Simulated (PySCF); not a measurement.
Isomers of C7H11NO, from PBE0-D3(BJ)/def2-SVP geometry optimisation, gas phase (PySCF). One conformer each, no zero-point energy, no frequencies.

Task: Which isomer lies lower at this level?
A. `[CH2:1]=[C:2]=[CH:3][C:4](=[O:5])[NH:6][CH2:7][CH2:8][CH3:9]` with C2–C3–C4–O5 -179°, C3–C4–N6–C7 -178°, C4–N6–C7–C8 107°, N6–C7–C8–C9 -60°: A = 2493, B = 919.3, C = 795.9 MHz, dipole 3.93 D
B. `[CH2:1]=[C:2]=[CH:3][CH2:4][C:5](=[O:6])[N:7]([CH3:8])[CH3:9]` with C2–C3–C4–C5 -124°, C3–C4–C5–O6 -101°, C4–C5–N7–C8 -179°: A = 2824, B = 985.0, C = 785.7 MHz, dipole 3.50 D

Result: A. That is `C(C)CNC(C=C=C)=O`, 10.1 kcal/mol below the other.

```json
{"SMILES": "C=C=CC(=O)NCCC", "mapped SMILES": "[CH2:1]=[C:2]=[CH:3][C:4](=[O:5])[NH:6][CH2:7][CH2:8][CH3:9]", "E (Eh)": "-402.55406", "relative (kcal/mol)": "0.0", "relative (kJ/mol)": "0.0", "dipole (D)": "3.93"}
{"SMILES": "C=C=CCC(=O)N(C)C", "mapped SMILES": "[CH2:1]=[C:2]=[CH:3][CH2:4][C:5](=[O:6])[N:7]([CH3:8])[CH3:9]", "E (Eh)": "-402.53799", "relative (kcal/mol)": "10.1", "relative (kJ/mol)": "42.2", "dipole (D)": "3.50"}
```

As drawn, the lower has an N–H bond, which the higher lacks.

Time and hardware: of two timed runs behind this (PBE0-D3(BJ)/def2-SVP geometry optimisation; inputs of 20 atoms), the shorter needed 3.8 min of wall time and the longer 6 min, on one thread of Arm Neoverse N1 or Arm Neoverse V1. The hosts were shared with other jobs, which can slow a run.
